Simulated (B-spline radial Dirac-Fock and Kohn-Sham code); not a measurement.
Kohn-Sham estimates against Dirac-Fock for the levels of Lr³⁺

System: lawrencium as Lr³⁺, [Rn] 5f13 7s1 (not the ground configuration).

The density-functional columns are spherical, spin-unpolarised Dirac-Kohn-Sham results without Breit or QED terms: −ε is minus the orbital energy of the initial state and ΔSCF the difference of two total energies. The reference in the last column comes from ΔSCF Dirac-Fock with Breit, self-energy and vacuum polarisation, finite nucleus, configuration average. All numbers are from a radial finite-basis atomic code, in eV; a selection of levels is shown. The Kohn-Sham columns are given as differences from the reference. For the 1s level of heavy atoms much of the gap between ΔSCF and the reference is the Breit and QED part, -1104.4 eV here; for other levels the error of the functional can be larger.

```
level  LDA −ε − DF  LDA ΔSCF − DF  Dirac-Fock
    K       +178.2        +1118.2    152998.6
   L1       -180.7           +3.4     30134.0
   L2        -80.0         +167.0     29144.7
   L3       -158.0          +16.5     22399.8
   M1       -129.8          -74.7      7977.0
   M2        -98.4          -37.7      7523.8
   M3       -104.7          -55.8      5912.6
   M4        -78.3          -18.5      5220.6
   M5        -82.9          -26.7      4921.7
   N1        -78.7          -55.0      2227.3
   N2        -65.8          -41.7      2014.9
   N3        -64.3          -43.3      1568.2
   N4        -48.1          -26.6      1237.2
   N5        -47.8          -27.1      1159.3
   O1        -32.4          -20.1       561.7
   O2        -26.2          -14.1       471.0
   O3        -28.8          -17.8       354.4
   O4        -18.7           -8.1       220.6
   O5        -18.8           -8.4       203.1
 O6,7         -6.1           +2.8       50.80
   P2         -6.5           +1.1       82.89
   P3         -5.5           +1.3       61.94
   Q1         -2.2           +1.7       30.15
```

Values without a named source are computed, but for edge energies of neutral atoms, which are taken from tables.
